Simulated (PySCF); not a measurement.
Precursor series Ti OCH3-SH. Gas-phase values, no solvent. One relaxed conformer stands for each flexible species; it need not be the lowest.

Calculation: B3LYP-D3(BJ)/def2-TZVP // BP86-D3(BJ)/def2-SVP run with PySCF 2.14.0. All candidates: neutral, multiplicity 1. B3LYP has the VWN-RPA correlation part, as in Gaussian. 

```
Quantity          Value
-------------  --------
HOMO           -6.72 eV
LUMO           -2.15 eV
HOMO–LUMO gap   4.57 eV
```

Q: Which member has these values?
(A) [Ti(SH)4]
(B) [Ti(OCH3)4]
(C) [Ti(OCH3)2(SH)2]
(D) [Ti(OCH3)(SH)3]

A: C, [Ti(OCH3)2(SH)2]. The others give [Ti(OCH3)(SH)3]: -7.17 eV, -2.78 eV, 4.40 eV; [Ti(SH)4]: -7.63 eV, -3.20 eV, 4.43 eV; [Ti(OCH3)4]: -7.31 eV, -1.11 eV, 6.20 eV
